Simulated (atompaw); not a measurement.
**tungsten: variants of one PAW (atompaw) potential**

Base potential:

tungsten (W), PAW, made with atompaw 4.2.0.5 (PBEsol, scalar-relativistic). Core [Kr] 4d10 4f14 5s2, reference 5p6 5d4 6s2 6p0. Waves: 6s (bound): rc 2.65 bohr; 6s channel at 0.65 Ry: rc 2.65 bohr; 5p (bound): rc 1.35 bohr; 6p (bound, empty): rc 2.65 bohr; 5d (bound): rc 2.45 bohr; 5d channel at 0.55 Ry: rc 2.45 bohr. Local part: ultrasoft scheme with l = 3 at 0 Ry, radius 2.65 bohr. Core correction: smooth core density matched at 2.40 bohr. Augmentation charge: gaussian compensation charge, radius 2.45 bohr; PAW radius 2.65 bohr; waves and projectors: custom rrkj gramschmidtortho.

All-electron outer shells of the reference configuration (PBEsol, scalar-relativistic, ld1.x):

```
shell  level (eV)  outermost node (bohr)  outermost maximum (bohr)
   5s      -79.11                   0.53                      0.96
   5p      -43.22                   0.57                      1.09
   4f      -33.24                      –                      0.43
   6s       -5.75                   1.28                      2.64
   5d       -4.51                   0.63                      1.49
   6p       -1.33                   1.54                      3.70
```

Cutoffs, loose and tight: the cutoffs (Ry, on a coarse ladder) from which the occupation-weighted sum of valence levels, in a spherical-Bessel basis at the reference potential, stays within 10 and 1 mRy of its value at 400 Ry. They see the waves, projectors and local potential, not the compensation charge or the core. A dash means not determined.

A true bound ghost makes a file unfit for plane-wave use even where its test errors are small: the radial tests pick states by their node count and pass the ghost by.

```tsv
change	outcome	cutoff, loose	cutoff, tight	bound ghosts
base	generated, no UPF (negative core plus compensation charge)	40 Ry	80 Ry	none
wave 5d channel at 0.55 Ry: rc 2.45 bohr becomes 5d channel at 0.05 Ry: rc 2.45 bohr	generated, no UPF (negative core plus compensation charge)	40 Ry	80 Ry	none
functional PBE	generated, no UPF (negative core plus compensation charge)	40 Ry	80 Ry	none
augmentation gaussian compensation charge, radius 2.58 bohr; PAW radius 2.65 bohr; waves and projectors: custom rrkj gramschmidtortho	generated, no UPF (negative core plus compensation charge)	40 Ry	80 Ry	none
wave 6s (bound): rc 2.65 bohr becomes 6s (bound): rc 1.66 bohr	failed: atompaw: The overlap operator has at least one negative eigenvalue!	–	–	–
wave 5d (bound): rc 2.45 bohr becomes 5d (bound): rc 2.08 bohr	generated, no UPF (negative core plus compensation charge)	40 Ry	80 Ry	none
all radii scaled by about 1.25 (s 3.32, p 1.68, d 3.06 bohr); local potential ultrasoft scheme with l = 3 at 0 Ry, radius 3.32 bohr; augmentation gaussian compensation charge, radius 3.06 bohr; PAW radius 3.32 bohr; waves and projectors: custom rrkj gramschmidtortho; core correction smooth core density matched at 3.00 bohr	generated	30 Ry	50 Ry	none
augmentation sinc compensation charge, radius 2.45 bohr; PAW radius 2.65 bohr; waves and projectors: custom rrkj gramschmidtortho	generated, no UPF (negative core plus compensation charge)	40 Ry	80 Ry	none
core [Xe] 4f14, valence charge 6; reference 5d4 6s0 6p0; waves now 6s (bound): rc 3.00 bohr; 6s channel at 2.9 Ry: rc 2.25 bohr; 6p (bound): rc 3.00 bohr; 6p channel at 0.55 Ry: rc 3.00 bohr; 5d (bound): rc 1.80 bohr; 5d channel at 2.45 Ry: rc 1.80 bohr; local potential ultrasoft scheme with l = 3 at 0 Ry, radius 2.50 bohr; core correction smooth core density matched at 2.80 bohr; augmentation gaussian compensation charge, radius 2.30 bohr; PAW radius 3.00 bohr; waves and projectors: custom rrkj gramschmidtortho	generated	30 Ry	45 Ry	s
reference 5p6 5d4 6s1.5 6p0.5	generated, no UPF (negative core plus compensation charge)	40 Ry	80 Ry	none
```

What comes out with this change to the base: augmentation gaussian compensation charge, radius 2.45 bohr; PAW radius 2.65 bohr; waves and projectors: custom polynom vanderbiltortho?

outcome: generated; cutoff, loose: 40 Ry; cutoff, tight: 55 Ry; bound ghosts: s.

What comes out with this change to the base: waves 6s (bound); 6s channel at 0.65 Ry; 5p (bound); 6p (bound); 5d (bound); 5d channel at 0.55 Ry; augmentation gaussian compensation charge, radius 2.45 bohr; PAW radius 2.65 bohr; waves and projectors: bloechl?

outcome: generated; cutoff, loose: 25 Ry; cutoff, tight: 35 Ry; bound ghosts: s.

What comes out with this change to the base: core correction smooth core density matched at 1.34 bohr?

outcome: generated; cutoff, loose: 40 Ry; cutoff, tight: 80 Ry; bound ghosts: none.

Cost: 13 timed runs behind this (1 unconverged or failed) lasted 14 to 19 s of wall time each (median 15 s), on one thread (processor not recorded).
